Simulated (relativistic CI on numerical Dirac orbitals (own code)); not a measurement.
## Forbidden transitions in Bk²⁶⁺

Method of calculation: Dirac-Coulomb-Breit CI, orbitals from a KLI potential per configuration, a model potential for QED, unscaled Slater integrals (own radial code, finite nucleus).

Configurations in the expansion (outside the closed core [Kr] 4d10 4f14): 5s2.5p6.5d3, 5s2.5p6.5d2.5f, 5s2.5p5.5d4, 5s2.5p6.5d2.6s, 5s2.5p6.5d2.5g, 5s.5p6.5d4, 5s2.5p6.5d2.6p, 5s2.5p6.5d.5f.6s, 5s.5p6.5d3.5f, 5s2.5p6.5d.6s.6p, 5s2.5p6.5d.5f2, 5s2.5p6.5f3, 5s2.5p6.5f2.6s, 5s2.5p6.5f2.5g, 5s2.5p6.5f2.6p, 5s2.5p6.5d.6s2, 5s2.5p6.5f.6s2, 5s2.5p6.5g.6s2, 5s2.5p6.6s2.6p, 5s2.5p6.5d.5g2, 5s2.5p6.5f.5g2, 5s2.5p6.5g2.6s, 5s2.5p6.5g3, 5s2.5p6.5g2.6p, 5p6.5d5, 5p5.5d6, 5s2.5p6.5d.5f.6p, 5s2.5p6.5f.6s.6p, 5s2.5p6.5f.5g.6p, 5s2.5p6.5f.6p2. Double excitations out of closed p, d and f shells are left out; levels of such configurations are missing from the list, as are those of other unlisted configurations, and high levels can miss mixing partners. These lack a partner that the ground configuration has and come out too high: 5s.5p6.5d3.5f.

| λ vac (Å) | Lower | Upper | Type | A (s⁻¹) | gf | Branching (%) |
| --- | --- | --- | --- | --- | --- | --- |
| 554.69 | 5s2.5p6.5d3 4F_7/2 [8] | 5s2.5p6.5d3 2D_5/2 [19] | M1 | 1.33e+04 | 3.69e-06 | 15.3 |
| 611.83 | 5s2.5p6.5d3 4P_3/2 [10] | 5s2.5p6.5d3 2D_5/2 [19] | M1 | 2.51e+04 | 8.46e-06 | 28.9 |
| 650.79 | 5s2.5p6.5d3 2D_5/2 [12] | 5s2.5p6.5d3 2D_5/2 [19] | M1 | 2.21e+04 | 8.43e-06 | 25.4 |
| 662.74 | 5s2.5p6.5d3 2G_7/2 [4] | 5s2.5p6.5d3 2F_7/2 [15] | M1 | 7.01e+03 | 3.69e-06 | 41.0 |
| 677.25 | 5s2.5p6.5d3 2G_7/2 [4] | 5s2.5p6.5d3 2D_5/2 [14] | M1 | 1.06e+04 | 4.38e-06 | 50.7 |
| 700.00 | 5s2.5p6.5d3 4P_3/2 [10] | 5s2.5p6.5d3 2D_3/2 [18] | M1 | 2.59e+04 | 7.61e-06 | 37.2 |
| 700.05 | 5s2.5p6.5d3 4F_5/2 [2] | 5s2.5p6.5d3 4P_3/2 [10] | M1 | 1.78e+04 | 5.23e-06 | 27.1 |
| 706.81 | 5s2.5p6.5d3 2D_5/2 [7] | 5s2.5p6.5d3 2D_3/2 [16] | M1 | 2.17e+04 | 6.49e-06 | 61.2 |
| 708.32 | 5s2.5p6.5d3 4P_3/2 [3] | 5s2.5p6.5d3 2D_5/2 [12] | M1 | 2.25e+04 | 1.02e-05 | 66.2 |
| 740.75 | 5s2.5p6.5d3 4F_7/2 [8] | 5s2.5p6.5d3 2G_9/2 [17] | M1 | 3.73e+04 | 3.06e-05 | 56.4 |
| 746.49 | 5s2.5p6.5d3 2H_9/2 [6] | 5s2.5p6.5d3 2H_11/2 [13] | M1 | 1.32e+04 | 1.32e-05 | 99.3 |
| 761.07 | 5s2.5p6.5d3 4P_3/2 [3] | 5s2.5p6.5d3 4P_3/2 [10] | M1 | 3.95e+04 | 1.37e-05 | 60.2 |
| 789.34 | 5s2.5p6.5d3 4P_1/2 [5] | 5s2.5p6.5d3 2P_1/2 [11] | M1 | 3.97e+04 | 7.42e-06 | 93.3 |
| 793.57 | 5s2.5p6.5d3 4F_5/2 [2] | 5s2.5p6.5d3 4F_7/2 [8] | M1 | 4.48e+04 | 3.39e-05 | 81.5 |
| 804.48 | 5s2.5p6.5d3 4F_9/2 [9] | 5s2.5p6.5d3 2G_9/2 [17] | M1 | 2.60e+04 | 2.52e-05 | 39.4 |
| 843.49 | 5s2.5p6.5d3 4F_3/2 [1] | 5s2.5p6.5d3 4P_3/2 [3] | M1 | 2.34e+04 | 1.00e-05 | 99.8 |
| 871.75 | 5s2.5p6.5d3 2G_7/2 [4] | 5s2.5p6.5d3 4F_9/2 [9] | M1 | 1.19e+04 | 1.36e-05 | 37.4 |
| 887.40 | 5s2.5p6.5d3 2H_9/2 [6] | 5s2.5p6.5d3 4F_9/2 [9] | M1 | 1.99e+04 | 2.35e-05 | 62.4 |
| 933.69 | 5s2.5p6.5d3 4F_3/2 [1] | 5s2.5p6.5d3 4F_5/2 [2] | M1 | 2.96e+04 | 2.32e-05 | 100.0 |
| 961.38 | 5s2.5p6.5d3 2G_7/2 [4] | 5s2.5p6.5d3 4F_7/2 [8] | M1 | 1.01e+04 | 1.12e-05 | 18.4 |

Terms are leading LS components. Brackets give the number of a level in order of energy, since labels repeat. The list gives strong lines, with weight on those to low levels, among the lowest 200 of 2447 levels, so that lines to higher ones, which can be the strongest, are missing. Levels whose partners in the same complex of configurations lie outside the list can be far off, and so can their lines. Rates are taken at the computed energies, electric ones in the length gauge.

At this charge energies of transitions that change n are usually good to better than 1 %, and those within a shell (Δn = 0) to a few per cent. Terms inside the open d or f shell come out 10 to 20 % too wide with unscaled integrals.

LS names give the leading component of a level, which can be under half, so a name can repeat, a term be missing and a line seem to break the LS rules.

Timing: the run behind this took 4.8 s of wall time on one thread of Arm Neoverse N1. The host was shared with other jobs.
